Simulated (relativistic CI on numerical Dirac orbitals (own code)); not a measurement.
Db27+: computed level list

Calculated at this level of theory: Dirac-Coulomb-Breit CI, orbitals from a KLI potential per configuration, model QED, unscaled Slater integrals (own radial code, finite nucleus).

Configuration list (outside the closed core [Kr] 4d10 4f14): 5s2 5p6 5d10, 5s2 5p6 5d9 5f, 5s2 5p6 5d9 6s, 5s2 5p6 5d9 5g, 5s2 5p5 5d10 5f, 5s2 5p6 5d9 6p, 5s2 5p5 5d10 5g, 5s 5p6 5d10 5f, 5s2 5p6 5d9 6d, 5s2 5p5 5d10 6s, 5s2 5p6 5d9 7s, 5s2 5p6 5d9 6f, 5s 5p6 5d10 5g, 5s2 5p5 5d10 6p, 5s2 5p6 5d9 7p, 5s2 5p6 5d9 6g, 5s2 5p6 5d9 7d, 5p6 5d10 5f2, 5p6 5d9 5f3, 5p6 5d9 5f2 6s, 5p6 5d9 5f2 5g, 5p5 5d10 5f3, 5p6 5d9 5f2 6p, 5p5 5d10 5f2 5g. Double excitations out of closed p, d and f shells are left out; levels of such configurations are missing from the list, as are those of other unlisted configurations, and high levels can miss mixing partners. These lack a partner that the ground configuration has and come out too high: 5s2 5p6 5d9 6d, 5s2 5p5 5d10 6s, 5s2 5p6 5d9 7s, 5s2 5p6 5d9 6f, 5s2 5p5 5d10 6p.

```
No.    Configuration  Term  J  E (cm⁻¹)    %     Next component (%)  Landé g
  1     5s2 5p6 5d10    1S  0         0  100                                
  2   5s2 5p6 5d9 5f   3P°  0   1327384  100                                
  3   5s2 5p6 5d9 5f   3P°  1   1344587   78                 22 3D°    1.279
  4   5s2 5p6 5d9 5f   3H°  5   1368764   57                 39 1H°    1.024
  5   5s2 5p6 5d9 5f   3D°  2   1371306   53                 26 3P°    1.152
  6   5s2 5p6 5d9 5f   3F°  3   1387691   58                 23 3D°    1.086
  7   5s2 5p6 5d9 5f   3G°  4   1391740   49                 22 1G°    1.028
  8   5s2 5p6 5d9 5f   3H°  6   1400114  100                           1.164
  9   5s2 5p6 5d9 5f   1D°  2   1408179   52                 27 3P°    1.064
 10   5s2 5p6 5d9 5f   3F°  4   1429355   64                 32 1G°    1.151
 11   5s2 5p6 5d9 6s    3D  3   1438979  100                           1.331
 12   5s2 5p6 5d9 5f   3G°  5   1440192   80                 18 1H°    1.159
 13   5s2 5p6 5d9 5f   1F°  3   1447434   43                 43 3D°    1.109
 14   5s2 5p6 5d9 6s    1D  2   1449054   55                  44 3D    1.071
 15   5s2 5p6 5d9 5f   3D°  1   1480235   74                 21 3P°    0.730
 16   5s2 5p6 5d9 5f   3H°  4   1555319   80                 16 1G°    0.839
 17   5s2 5p6 5d9 5f   1D°  2   1566190   46                 39 3F°    0.939
 18   5s2 5p6 5d9 5f   3D°  2   1592647   47                 32 3P°    1.169
 19   5s2 5p6 5d9 5f   3G°  3   1597311   72                 20 1F°    0.824
 20   5s2 5p6 5d9 5f   1H°  5   1609100   43                 41 3H°    1.043
 21   5s2 5p6 5d9 5f   3D°  3   1626526   34                 34 3F°    1.137
 22   5s2 5p6 5d9 5f   3G°  4   1629958   47                 30 1G°    1.071
 23   5s2 5p6 5d9 6s    3D  1   1632286  100                           0.495
 24   5s2 5p6 5d9 6s    3D  2   1639497   55                  44 1D    1.090
 25   5s2 5p6 5d9 6p   3P°  2   1780096   52                 33 3D°    1.303
 26   5s2 5p6 5d9 6p   3F°  3   1787365   46                 33 1F°    1.105
 27   5s2 5p6 5d9 5f   1P°  1   1827376   91                  4 3D°    0.979
 28   5s2 5p6 5d9 6p   3F°  2   1975911   77                 18 1D°    0.758
 29   5s2 5p6 5d9 6p   3D°  1   1997715   47                 30 1P°    0.858
 30   5s2 5p6 5d9 6p   3F°  4   2225782  100                           1.248
 31   5s2 5p6 5d9 6p   1D°  2   2231614   49                 39 3P°    1.201
 32   5s2 5p6 5d9 6p   1P°  1   2232166   59                 34 3P°    1.138
 33   5s2 5p6 5d9 6p   3D°  3   2245025   72                 27 1F°    1.238
 34   5s2 5p6 5d9 6p   3P°  0   2405080  100                                
 35   5s2 5p6 5d9 6p   3P°  1   2423204   45                 45 3D°    1.000
 36   5s2 5p6 5d9 6p   3F°  3   2424746   53                 40 1F°    1.066
 37   5s2 5p6 5d9 6p   3D°  2   2435189   54                 22 1D°    1.061
 38  5s2 5p5 5d10 5f    3D  1   2679298   54   46 5s2 5p6 5d9 5g 3D    0.498
 39   5s2 5p6 5d9 5g    3D  2   2711998   41  39 5s2 5p5 5d10 5f 3D    1.065
 40   5s2 5p6 5d9 6d    3S  1   2722602   45                  44 3P    1.632
 41   5s2 5p6 5d9 6d    3G  4   2741683   51                  41 1G    1.042
 42   5s2 5p6 5d9 6d    3D  2   2744749   50                  30 3P    1.198
 43   5s2 5p6 5d9 6d    3F  3   2753468   28                  12 1F    1.128
 44   5s2 5p6 5d9 6d    3F  3   2754008   20   17 5s2 5p6 5d9 5g 3D    1.150
 45  5s2 5p5 5d10 5f    3G  4   2770788   41   21 5s2 5p6 5d9 5g 3G    1.067
```

Energies count from the lowest computed level; ° marks odd parity.

The mean weight of the leading LS term, summed over parents, in these 45 levels is 61 %, and that of the leading jj configuration (from the same eigenvectors) 91 %, so jj coupling describes them better and the LS labels are nominal.

At this charge energies of transitions that change n are usually good to better than 1 %, and those within a shell (Δn = 0) to a few per cent.

LS names give the leading component of a level, which can be under half, so a name can repeat, a term be missing and a line seem to break the LS rules.

The calculation behind this needed 4.1 s on one thread of AMD EPYC 9R45 (Zen 5). The host was shared with other jobs.
